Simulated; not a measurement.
Reaction (substitution at a C–C bond): `C=C[CH2][GeH3]` + `[OH][AlH2]` → `C=C[O][AlH2]` + `[CH3][GeH3]`

Calculated with an electronic-structure code (gas phase, PBE0-D4/def2-TZVP geometries, no zero-point term in ΔE). CCSD(T)/CBS adds triple-zeta CCSD(T) − MP2 to the extrapolated MP2 energy (def2 sets, frozen cores). This one scheme is used for every species. Functionals use def2-TZVPP. For Ge outer-core shells are correlated without core-valence functions, which leaves a few kJ/mol of doubt a bond. Scalar relativity is left out up to krypton. One conformer a species, not always the lowest.

Problem. Is it downhill or uphill in electronic energy at CCSD(T)/CBS, and by how much? (Best estimate.)

Solution. Computed: Uphill: ΔE = +33.0 kJ/mol.

Problem. What do these levels give: BHLYP-D4, ωB97M-V, MP2/def2-SVP, CCSD(T)/def2-SVP, HF/def2-TZVPP, HF/def2-QZVPP? (An estimate is asked.)

Solution. Computed: BHLYP-D4 21.0, ωB97M-V 24.3, MP2/def2-SVP 22.6, CCSD(T)/def2-SVP 17.3, HF/def2-TZVPP 15.2, HF/def2-QZVPP 14.7 kJ/mol.

Largest T1 diagnostic among the species: 0.013.

Leaving LDA and LC-ωPBE aside and taking each functional with its dispersion term where it has one, the values, not all of them listed here, spread over 8.1 kJ/mol, from CAM-B3LYP-D4 to PBE-QIDH. From BLYP to BHLYP (50 % exact exchange), in def2-TZVPP and without D4, ΔE moves by +3.4 kJ/mol. The D4 term adds +4.1 kJ/mol with B3LYP and +2.3 kJ/mol with PBE0; it sums over pairs of atoms, weighted by their polarisabilities, and B3LYP, whose exchange is more repulsive, gets the larger term.

B3LYP here is the variant with VWN-RPA as its local correlation; programs differ in this.

Wall times of runs on species here (5 to 12 atoms): LC-wPBE/def2-TZVPP single point (2 runs), 0.86 to 3 s each on 2 threads; CAM-B3LYP-D4/def2-TZVPP single point (4 runs), 1 to 3.7 s each on 2 to 4 threads; PBE0-D4/def2-TZVP relaxation (4 runs), 2.9 to 37 s each on 2 to 4 threads; PBE0-D4/def2-TZVP vibrational analysis (4 runs), 22 s to 2.1 min each on 2 to 4 threads. They ran on Arm Neoverse V1 or Intel Xeon Platinum 8488C (where recorded). Some hosts were shared, and the program was a development build.
